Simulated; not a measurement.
Reactions of `C=CCOCF`.

Program: an electronic-structure code. Geometries: PBE0-D4/def2-TZVP. ΔE: electronic, gas phase. CCSD(T)/CBS adds triple-zeta CCSD(T) − MP2 to the extrapolated MP2 energy (def2 sets, frozen cores). This one scheme is used for every species, atoms too. Open shells (•) are unrestricted, without spin–orbit coupling. Spin–orbit coupling would lower the free atoms: a little for C, F, O. Bonds to Br are less sure, by a few kJ/mol each and by 10 to 20 or more in all where they break to atoms, as the def2 sets lack core-valence functions. Scalar relativity is left out up to krypton. One conformer a species, not always the lowest.

```json
{"reaction": "`C=CCOCF` → 4 C• + F• + 7 H• + O•", "CCSD/CBS(def2) (kJ/mol)": "5177", "CCSD(T)/CBS(def2) (kJ/mol)": "5260"}
{"reaction": "`C=CCOCF` → `[CH]F` + `C=CCO`", "CCSD/CBS(def2) (kJ/mol)": "361", "CCSD(T)/CBS(def2) (kJ/mol)": "363"}
{"reaction": "`C=CCOCF` + H₂ → `COCF` + `C=C`", "CCSD/CBS(def2) (kJ/mol)": "-48", "CCSD(T)/CBS(def2) (kJ/mol)": "-44"}
{"reaction": "`C=CCOCF` + HBr → `FCBr` + `C=CCO`", "CCSD/CBS(def2) (kJ/mol)": "19", "CCSD(T)/CBS(def2) (kJ/mol)": "18"}
{"reaction": "`C=CCOCF` + H₂S → `FCOCS` + `C=C`", "CCSD/CBS(def2) (kJ/mol)": "26", "CCSD(T)/CBS(def2) (kJ/mol)": "25"}
{"reaction": "`C=CCOCF` → `C/C=C(\\F)OC`", "CCSD/CBS(def2) (kJ/mol)": "-5", "CCSD(T)/CBS(def2) (kJ/mol)": "-6"}
{"reaction": "`C=CCOCF` + `CN[SiH3]` → `C=CN(C)[SiH3]` + `COCF`", "CCSD/CBS(def2) (kJ/mol)": "-1", "CCSD(T)/CBS(def2) (kJ/mol)": "-4"}
{"reaction": "`C=CCOCF` + `N=CO` → `N=COCF` + `C=CCO`", "CCSD/CBS(def2) (kJ/mol)": "41", "CCSD(T)/CBS(def2) (kJ/mol)": "40"}
{"reaction": "`C=CCOCF` + `CCNCC` → `C=CCN(CC)CC` + `OCF`", "CCSD/CBS(def2) (kJ/mol)": "-16", "CCSD(T)/CBS(def2) (kJ/mol)": "-20"}
{"reaction": "`C=CCOCF` → `CC(C)(F)C=O`", "CCSD/CBS(def2) (kJ/mol)": "-88", "CCSD(T)/CBS(def2) (kJ/mol)": "-89"}
```

Largest T1 diagnostic: 0.018, for `[CH]F`.

Wall-clock times of runs on species here (2 to 23 atoms): PBE0-D4/def2-TZVP relaxation (19 runs), 0.15 to 91 s each on 2 to 4 threads, plus one NVIDIA H100 GPU for one of the runs; PBE0-D4/def2-TZVP vibrational analysis (16 runs), 0.15 s to 4 min each on 2 to 4 threads. They ran on various AMD EPYC, Arm Neoverse and Intel Xeon processors (where recorded). Some hosts and some GPUs were shared with other jobs. The program was a development build.
